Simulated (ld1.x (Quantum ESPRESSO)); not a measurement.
## Configuration tests for Bk (Z = 97) (RRKJ)

```
Element                 : Bk
Generator               : ld1.x (Quantum ESPRESSO) 7.5
Type                    : norm-conserving RRKJ (Kleinman–Bylander form)
Functional              : PBEsol
Relativity              : scalar-relativistic
Frozen core             : [Xe] 4f14 5d10
Valence charge          : 19
Reference configuration : 5f9 6s2 6p6 6d0.5 7s1.5 7p0
Partial waves           : 6p (bound): rc 2.00 bohr; 6d (bound): rc 2.95 bohr; 5f (bound): rc 1.25 bohr; 6s (bound): rc 1.65 bohr
Local potential         : the s channel
Core correction         : Bessel-smoothed model core inside 1.25 bohr
```

Occupied shells without a wave of their own: 7s. They enter only through the test configuration that unscreens the potential, and ld1.x also counts them in the model core charge.

Energies are relative to the spin-unpolarised reference configuration 5f9 6s2 6p6 6d0.5 7s1.5 7p0; without spin polarisation the order of configurations can differ from experiment.

ld1.x takes every shell without a wave as core, so the model core holds the 7s electrons as well and exchange and correlation see them twice. This cancels in the reference configuration, but the file is broken for other ones, and its errors say nothing about a proper core correction.

```tsv
valence configuration	charge	ΔE all-electron (eV)	error AE − PS (meV)
5f9 6s2 6p6 6d0 7s2 7p0	0	-1.526	+86
5f9 6s2 6p6 6d0 7s1 7p0	+1	5.022	-228
5f9 6s2 6p6 6d0 7s0 7p0	+2	17.117	-978
5f8 6s2 6p6 6d0 7s0 7p0	+3	41.744	-1359
5f9 6s1 6p6 6d0 7s2 7p0	+1	58.479	+75
5f7 6s2 6p6 6d0 7s0 7p0	+4	81.389	-1810
5f8 6s2 6p6 6d0 7s2 7p0	+1	7.835	+205
```

Levels in the configuration 5f9 6s2 6p6 6d0 7s1 7p0:

```json
{"level": "5f", "all-electron (eV)": "-10.127", "pseudo (eV)": "-10.290"}
{"level": "6s", "all-electron (eV)": "-61.113", "pseudo (eV)": "-61.278"}
{"level": "6p", "all-electron (eV)": "-30.356", "pseudo (eV)": "-30.520"}
{"level": "7s", "all-electron (eV)": "-9.241", "pseudo (eV)": "-9.753"}
```

The calculation behind this needed 2.8 s (wall time) on one thread (processor not recorded).
